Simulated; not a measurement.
Reactions of C2HF3Si, SMILES `C#C[Si](F)(F)F`.

Gas-phase electronic energies from the program, PBE0-D4/def2-TZVP geometries. CCSD(T)/CBS is the MP2 limit (def2-TZVPP, def2-QZVPP) plus CCSD(T) − MP2 in def2-TZVPP, frozen cores. This one scheme is used for every species, atoms too. DFT in def2-TZVPP. Open shells (•) are unrestricted, without spin–orbit coupling. Spin–orbit coupling would lower the free atoms: a little for F. Elements past krypton have def2 core potentials. Bonds to Se, Te are less sure, by a few kJ/mol each and by 10 to 20 or more in all where they break to atoms, as the def2 sets lack core-valence functions. Scalar relativity is left out up to krypton. Each species was taken in one conformer, which may not be the lowest.

```tsv
reaction	CCSD(T)/CBS(def2) (kcal/mol)
`C#C[Si](F)(F)F` + `O[SiH2]N[SiH](O)O` → `O[SiH](O)N[Si](F)(F)F` + `C#C[SiH2]O`	-1.8
`C#C[Si](F)(F)F` + H₂Te → `C#C[TeH]` + `F[SiH](F)F`	14.5
`C#C[Si](F)(F)F` + `C=CS` → `C=CS[Si](F)(F)F` + acetylene	-3.4
`C#C[Si](F)(F)F` + `[SiH3][SeH]` → `C#C[Se][SiH3]` + `F[SiH](F)F`	18.0
`C#C[Si](F)(F)F` → F• + `C#C[Si](F)F`•	168.4
`C#C[Si](F)(F)F` + acetylene → `C#C[Si](F)(F)C#C` + H–F	26.9
`C#C[Si](F)(F)F` + H₂ → `C#C[SiH](F)F` + H–F	?
`C#C[Si](F)(F)F` + `C[SiH2]BS` → `F[Si](F)(F)S` + `C#CB[SiH2]C`	?
`C#C[Si](F)(F)F` + H₂ → `F[SiH](F)F` + acetylene	?
```

Fill in the missing values. (An estimate is asked.)

The calculation gave: `C#C[Si](F)(F)F` + H₂ → `C#C[SiH](F)F` + H–F: +32.0 kcal/mol; `C#C[Si](F)(F)F` + `C[SiH2]BS` → `F[Si](F)(F)S` + `C#CB[SiH2]C`: +7.9 kcal/mol; `C#C[Si](F)(F)F` + H₂ → `F[SiH](F)F` + acetylene: +4.2 kcal/mol.

Largest T1 diagnostic: 0.017, for `C#C[Si](F)F`•.

Wall-clock times of runs on species here (2 to 13 atoms): PBE0-D4/def2-TZVPP single point (20 runs), 0.05 to 8.5 s each on 2 to 4 threads, plus one NVIDIA H100 GPU for 3 of the runs; PBE0-D4/def2-TZVP vibrational analysis (17 runs), 0.15 s to 4.2 min each on 2 to 4 threads, plus one NVIDIA H100 GPU for one of the runs. They ran on various AMD EPYC, Arm Neoverse and Intel Xeon processors (where recorded). Some hosts and some GPUs were shared, and the program was a development build.
